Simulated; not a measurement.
Removal energies from the uranium ion U3+, [Rn] 5f(5/2: 3, 7/2: 0), by Delta-SCF beside the eigenvalue of the level emptied. Method: Dirac Kohn-Sham, BLYP, spin-unpolarised, spherical densities, finite nucleus; Fermi nuclear charge, rms radius of each element as measured or else 0.836 A^(1/3) + 0.57 fm; computed with a radial shooting solver on a logarithmic mesh with Libxc functionals. Sub-shells are occupied by j as written (lower j first in brackets).

removed from                         final configuration  Delta-SCF (eV)  -eigenvalue (eV)
5f5/2                            [Rn] 5f(5/2: 2, 7/2: 0)          32.564            25.645
6p3/2         [Hg] 5f(5/2: 3, 7/2: 0) 6p(1/2: 2, 3/2: 3)          48.546            42.851
6p1/2         [Hg] 5f(5/2: 3, 7/2: 0) 6p(1/2: 1, 3/2: 4)          58.200            51.981
6s1/2          [Xe] 4f14 5d10 5f(5/2: 3, 7/2: 0) 6s1 6p6          76.379            69.717

Timing: 5 timed runs behind this took 0.26 s of wall time each, on one thread (processor not recorded).
